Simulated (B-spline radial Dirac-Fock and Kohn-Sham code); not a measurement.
Binding energies of Bh¹²⁺

System: bohrium as Bh¹²⁺, configuration [Rn] 5f9 (tabulated as the ground configuration, which this calculation does not bear out); nuclear rms radius 5.9733 fm (A = 270).

Input file task.json (cfg lists n, l and occupation; rrms is the nuclear radius in fm):

```json
{"items": [{
  "Z": 107,
  "q": 12,
  "cfg": [[1, 0, 2], [2, 0, 2], [2, 1, 6], [3, 0, 2], [3, 1, 6], [3, 2, 10], [4, 0, 2], [4, 1, 6], [4, 2, 10], [4, 3, 14], [5, 0, 2], [5, 1, 6], [5, 2, 10], [5, 3, 9], [6, 0, 2], [6, 1, 6]],
  "A": 270,
  "rrms": 5.9733,
  "do": ["binding"]
}]}
```

Launch: `python xray_run.py task.json out`

Calculated with a radial B-spline solver, using relaxed Dirac-Fock hole states (ΔSCF) with Breit and QED corrections and a finite nucleus. Electron correlation is not included. Energies are counted from the vacuum level.

All terms are in eV, carry their sign (relaxation lowers the binding energy) and add up to the binding energy; ⟨r⟩ is the mean radius of the orbital in the initial state.

| subshell | −ε (Koopmans) | relaxation | Breit | QED | binding energy | ⟨r⟩ (bohr) |
| --- | --- | --- | --- | --- | --- | --- |
| K | 170467.2 | -117.60 | -828.44 | -444.92 | 169076.2 | 0.011 |
| L1 | 34283.7 | -67.74 | -112.55 | -81.96 | 34021.4 | 0.044 |
| L2 | 33252.0 | -75.18 | -187.41 | -13.95 | 32975.5 | 0.035 |
| L3 | 24856.2 | -64.82 | -85.42 | -12.02 | 24693.9 | 0.047 |
| M1 | 9333.6 | -37.26 | -23.89 | -18.81 | 9253.7 | 0.116 |
| M2 | 8852.4 | -39.40 | -39.81 | -3.74 | 8769.5 | 0.108 |
| M3 | 6828.2 | -33.80 | -17.01 | -3.48 | 6773.9 | 0.130 |
| M4 | 6092.1 | -38.18 | -16.36 | 1.13 | 6038.7 | 0.111 |
| M5 | 5729.0 | -36.51 | -10.91 | 0.31 | 5681.9 | 0.117 |
| N1 | 2808.6 | -16.64 | -6.08 | -5.25 | 2780.6 | 0.249 |
| N2 | 2578.7 | -17.04 | -10.21 | -0.90 | 2550.6 | 0.245 |
| N3 | 2006.5 | -14.20 | -3.69 | -0.89 | 1987.7 | 0.285 |
| N4 | 1649.4 | -14.83 | -3.15 | 0.36 | 1631.8 | 0.277 |
| N5 | 1552.1 | -14.08 | -1.75 | 0.15 | 1536.5 | 0.288 |
| N6 | 1083.2 | -15.64 | -0.52 | 0.40 | 1067.4 | 0.269 |
| N7 | 1055.5 | -15.22 | 0.12 | 0.30 | 1040.7 | 0.274 |
| O1 | 876.5 | -5.77 | -1.58 | -1.47 | 867.7 | 0.498 |
| O2 | 774.5 | -5.59 | -2.61 | -0.21 | 766.1 | 0.508 |
| O3 | 615.8 | -4.22 | -0.79 | -0.21 | 610.6 | 0.585 |
| O4 | 463.1 | -3.80 | -0.55 | 0.12 | 458.8 | 0.623 |
| O5 | 439.0 | -3.48 | -0.21 | 0.07 | 435.3 | 0.647 |
| O6,7 | 259.5 | -2.54 | 0.16 | 0.09 | 257.2 | 0.756 |
| P1 | 310.7 | -0.92 | -0.41 | -0.40 | 309.0 | 0.988 |
| P2 | 269.5 | -0.87 | -0.65 | -0.05 | 267.9 | 1.037 |
| P3 | 228.4 | -0.54 | -0.18 | -0.04 | 227.6 | 1.189 |

For the deepest level, K (1s), the Breit terms make up -0.490 % of the binding energy, QED -0.263 % and orbital relaxation -0.070 %.

Spin-orbit splittings: 2p 8281.6 eV, 3p 1995.6 eV, 3d 356.8 eV, 4p 562.9 eV, 4d 95.35 eV, 4f 26.74 eV, 5p 155.5 eV, 5d 23.51 eV.

Going to the tabulated ground configuration of the next ion removes an electron from O6,7 (5f), computed at 257.2 eV. NIST lists 255 ± 3 eV as the ionisation energy of this species (theoretical), -2.22 eV from the computed value, within the stated uncertainty.
